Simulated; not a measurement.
`C[Si](C)(C)[Al]([F])[Cl]` + H₂O → `[OH][Al]([F])[Cl]` + `C[SiH](C)C`  (formal hydrolysis of the Al–Si bond)

Calculated with an electronic-structure code (gas phase, PBE0-D4/def2-TZVP geometries, no zero-point term in ΔE). CCSD(T)/CBS adds triple-zeta CCSD(T) − MP2 to the extrapolated MP2 energy (def2 sets, frozen cores). This one scheme is used for every species. DFT in def2-TZVPP. One conformer a species, not always the lowest.

CCSD(T)/CBS gives -126.5 kJ/mol.

**Question.** Another level gave -128.1 kJ/mol. Which?
A. LC-ωPBE/def2-TZVPP
B. BHLYP/def2-TZVPP
C. revPBE-D4/def2-TZVPP
D. CAM-B3LYP-D4/def2-TZVPP

**Answer.** A. LC-ωPBE -128.1, CAM-B3LYP-D4 -134.7, revPBE-D4 -105.8, BHLYP -143.3 kJ/mol.

Largest T1 diagnostic among the species: 0.011.

The D4 term adds +8.6 kJ/mol with B3LYP and +5.6 kJ/mol with PBE0; it sums over pairs of atoms, weighted by their polarisabilities, and B3LYP, whose exchange is more repulsive, gets the larger term. In def2-TZVPP, CCSD(T) changes the Hartree–Fock value by +24.2 kJ/mol (the triples alone add +4.4 kJ/mol) and MP2 changes it by +17.5 kJ/mol. Leaving LDA and LC-ωPBE aside and taking each functional with its dispersion term where it has one, the values, not all of them listed here, spread over 33.1 kJ/mol, from B2PLYP to PBE-D4.

B3LYP here is the variant with VWN-RPA as its local correlation; programs differ in this.

CCSD(T)/CBS has its own doubt, a few kJ/mol and more with outer-core shells, so smaller differences from it don't rank the levels.

Wall times of runs on species here (3 to 16 atoms): revPBE-D4/def2-TZVPP single point (4 runs), 0.2 to 3.3 s each on 2 to 4 threads, plus one NVIDIA H100 GPU for one of the runs; PBE0-D4/def2-TZVP vibrational analysis (4 runs), 0.8 s to 4.1 min each on 2 to 4 threads, plus one NVIDIA H100 GPU for one of the runs. The processor was AMD EPYC 7R13 (where recorded). Some hosts and some GPUs were shared, and the program was a development build.
